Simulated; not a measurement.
Neutral americium, configuration [Xe] 4f14 5d10 5f7 6s1.75 6p6 7s2 7p0.25 (fractional occupations, a model configuration). Method: scalar-relativistic Kohn-Sham, PBEsol, spin-polarised, spherical densities, finite nucleus; open shells are filled with parallel spins first (spin-orbit coupling, left out, can overturn this in heavy ions); Fermi nuclear charge, rms radius 5.9048 fm; computed with a radial shooting solver on a logarithmic mesh with Libxc functionals. Some entries of the table are withheld. Estimate them.

orbital  occ.  eigenvalue (eV)  <1/r> (bohr^-1)  <r> (bohr)
1s up       1        -125360.9            129.9     0.01302
1s down     1        -125360.9            129.9     0.01302
2s up       1        -23733.91            30.66     0.05461
2s down     1        -23733.87            30.66     0.05461
2p up       3        -19507.53            25.17     0.05132
2p down     3        -19507.49            25.17     0.05132
3s up       1        -6054.731            11.27      0.1410
3s down     1        -6054.000            11.27      0.1410
3p up       3        -4890.009            9.736      0.1459
3p down     3        -4889.245            9.737      0.1459
3d up       5        -3924.906            8.999      0.1329
3d down     5        -3924.301            9.000      0.1329
4s up       1        -1571.019            4.931      0.3042
4s down     1        -1570.511            4.930      0.3042
4p up       3        -1190.781            4.304      0.3289
4p down     3        -1190.336            4.303      0.3289
4d up       5        -824.1744            3.887      0.3407
4d down     5        -823.6841            3.887      0.3406
4f up       7        -441.9080            3.548      0.3339
4f down     7        -441.1716            3.548      0.3338
5s up       1        -354.3153            2.247      0.6270
5s down     1        -351.9370            2.254      0.6254
5p up       3        -235.0037            1.928      0.7077
5p down     3        -231.9162            1.937      0.7053
5d up       5        -113.7790            1.606      0.8260
5d down     5        -109.9846            1.615      0.8227
6s up       1         -53.5314           0.9582       1.379
6s down  0.75         -49.5659           0.9463       1.395
6p up       3              (1)           0.7513       1.721
6p down     3              (2)           0.7302       1.766
5f up       7          -5.2539            1.027       1.314
7s up       1          -4.6223           0.3200       3.905
7s down     1          -4.0557           0.3058       4.071
5f down     0          -1.4514           0.9833       1.434
7p up    0.25          -1.3177           0.2076       5.972
7p down     0          -1.0370           0.1993       6.207

Answer. 
(1) 6p up eigenvalue (eV): -25.2202
(2) 6p down eigenvalue (eV): -22.2470

Timing: the run behind this took 0.47 s on one thread (processor not recorded).
